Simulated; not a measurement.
Results of a calculation; reference values are marked as such.
Sc+, configuration [Ar] 3d1 4s1.

Level of theory: non-relativistic Kohn-Sham, PBE, spin-polarised, spherical densities, point nucleus; open shells are filled with parallel spins first (a radial shooting solver on a logarithmic mesh with Libxc functionals).

Energy parts (hartree):
total: -760.15484
kinetic: 759.44964
electron-nucleus: -1794.59769
Hartree: 313.51816
exchange-correlation: -38.52494

Orbitals (lengths in bohr, moments of r in powers of bohr; r(max) is where P^2 peaks; r(90%) holds 90 % of the orbital's charge):
1s up: occ. 1; eigenvalue (hartree) -160.8820; <r^2> 0.007271; r(max) 0.04836; <r^4> 0.0001355; r(90%) 0.131
1s down: occ. 1; eigenvalue (hartree) -160.8810; <r^2> 0.007271; r(max) 0.04836; <r^4> 0.0001355; r(90%) 0.131
2s up: occ. 1; eigenvalue (hartree) -17.51444; <r^2> 0.1417; r(max) 0.2859; <r^4> 0.03545; r(90%) 0.538
2s down: occ. 1; eigenvalue (hartree) -17.50488; <r^2> 0.1416; r(max) 0.2859; <r^4> 0.03537; r(90%) 0.538
2p up: occ. 3; eigenvalue (hartree) -14.50670; <r^2> 0.1176; r(max) 0.2333; <r^4> 0.02863; r(90%) 0.508
2p down: occ. 3; eigenvalue (hartree) -14.49914; <r^2> 0.1175; r(max) 0.2332; <r^4> 0.02855; r(90%) 0.508
3s up: occ. 1; eigenvalue (hartree) -2.27079; <r^2> 1.351; r(max) 0.9328; <r^4> 2.966; r(90%) 1.62
3s down: occ. 1; eigenvalue (hartree) -2.23581; <r^2> 1.346; r(max) 0.9326; <r^4> 2.940; r(90%) 1.62
3p up: occ. 3; eigenvalue (hartree) -1.50605; <r^2> 1.615; r(max) 0.9706; <r^4> 4.593; r(90%) 1.81
3p down: occ. 3; eigenvalue (hartree) -1.46988; <r^2> 1.604; r(max) 0.9699; <r^4> 4.516; r(90%) 1.80
3d up: occ. 1; eigenvalue (hartree) -0.38818; <r^2> 3.748; r(max) 1.089; <r^4> 35.16; r(90%) 2.96
4s up: occ. 1; eigenvalue (hartree) -0.37378; <r^2> 12.63; r(max) 2.916; <r^4> 246.1; r(90%) 4.91
3d down: occ. 0; eigenvalue (hartree) -0.34518; <r^2> 3.501; r(max) 1.080; <r^4> 30.01; r(90%) 2.84
4p up: occ. 0; eigenvalue (hartree) -0.24678; <r^2> 18.79; r(max) 3.480; <r^4> 553.7; r(90%) 6.03

The highest occupied level is 4s up at -10.171 eV. Virial ratio -V/T = 2.00093.

Time and hardware: the calculation behind this took 0.22 s on one thread (processor not recorded).
